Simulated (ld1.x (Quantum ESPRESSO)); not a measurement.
**PBE RRKJ dataset for curium (Cm), scalar-relativistic all-electron reference.**

* Element: Cm (Z = 96)
* Generator: ld1.x (Quantum ESPRESSO) 7.5
* Type: norm-conserving RRKJ (Kleinman–Bylander form)
* Functional: PBE
* Relativity: scalar-relativistic
* Frozen core: [Xe] 4f14 5d10
* Valence charge: 18
* Reference configuration: 5f7 6s2 6p6 6d1 7s1.5 7p0.5
* Partial waves: 6p (bound): rc 2.70 bohr; 6d (bound): rc 3.45 bohr; 5f (bound): rc 1.55 bohr; 6s (bound): rc 1.25 bohr
* Local potential: the s channel
* Core correction: none

Occupied shells without a wave of their own: 7p, 7s. They enter only through the test configuration that unscreens the potential.

All-electron outer shells of the reference configuration (PBE, scalar-relativistic, ld1.x):

```csv
shell,level (eV),outermost node (bohr),outermost maximum (bohr)
5p,-248.30,0.38,0.65
5d,-121.85,0.40,0.73
6s,-56.87,0.72,1.23
6p,-26.76,0.82,1.49
5f,-7.60,0.40,0.91
7s,-5.03,1.60,3.23
6d,-2.62,0.98,2.22
7p,-1.48,2.05,4.70
```

**Question.** Does the generator finish with these settings?

**Answer.** Yes, a potential is produced.

**Question.** Estimate the cutoffs (Ry, on a coarse ladder) from which the occupation-weighted sum of valence levels, in a spherical-Bessel basis at the reference potential, stays within 10 and 1 mRy of its value at 400 Ry.

**Answer.** 100 Ry and 180 Ry.

**Question.** What does a ghost test show?

**Answer.** No extra level below or beside the all-electron valence levels (p, d, f, s tested).

**Question.** Tests: 5f7 6s2 6p6 6d1 7s2 7p0; 5f7 6s2 6p6 6d1 7s1 7p0; 5f7 6s2 6p6 6d1 7s0 7p0; 5f7 6s2 6p6 6d2 7s1 7p0; 5f7 6s2 6p6 6d0 7s2 7p0; 5f6 6s2 6p6 6d2 7s1 7p0; 5f7 6s2 6p6 6d1.5 7s1.5 7p0. Which has the largest error in its energy relative to the reference configuration, and how large is it?

**Answer.** 5f7 6s2 6p6 6d1 7s0 7p0, with -318 meV (all-electron minus pseudo) on +18.23 eV.

Run time: the calculation behind this needed 3 s (wall time) on one thread (processor not recorded).
